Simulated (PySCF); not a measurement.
**Exercise with solution: oscillator strength and radiative lifetime**

Pt(Cp)(Me)3 (C₈H₁₄Pt), SMILES [CH3][Pt+]([CH3])[CH3].c1cc[cH-]c1 (of its parts, which are bonded in the computed structure), neutral, multiplicity 1.

The structure is a stationary point at B3LYP-D3(BJ)/def2-SVP. The geometry has at least one imaginary mode, so it is a saddle point at that level. The multiplicity is an assumed one; no other spin state was optimised. The isomer is the one that the SMILES or the coordinates give; other isomers of the formula were not compared. The def2 effective core potentials stand for the cores of Pt; spin–orbit coupling is left out.

TDA-PBE/def2-SVP (PySCF) puts the first singlet state with f over 0.02 at 4.62 eV (vertical), with the transition dipole (-1.053, -0.359, -0.090) in atomic units.

Task: Find the oscillator strength, the wavelength and the radiative lifetime that this transition would have in vacuum if emission retraced absorption.

Result: 
|μ|² = 1.2458 au, so |μ| = 2.84 D. ΔE = 4.62/27.211 = 0.1698 hartree. f = (2/3) ΔE |μ|² = 0.141 (the program prints 0.141).
λ = 1239.84/4.62 = 268 nm; ν = 37263 cm⁻¹.
Einstein's coefficient A = 0.6670 ν² f s⁻¹ (ν in cm⁻¹) = 1.3e8 s⁻¹, so τ = 1/A = 7.7 ns. This state is S4; the lower singlets have f = 0.000, 0.001, 0.001. The figure is the radiative limit of this one transition; relaxation, internal conversion, crossing to triplets and a medium change what is measured.
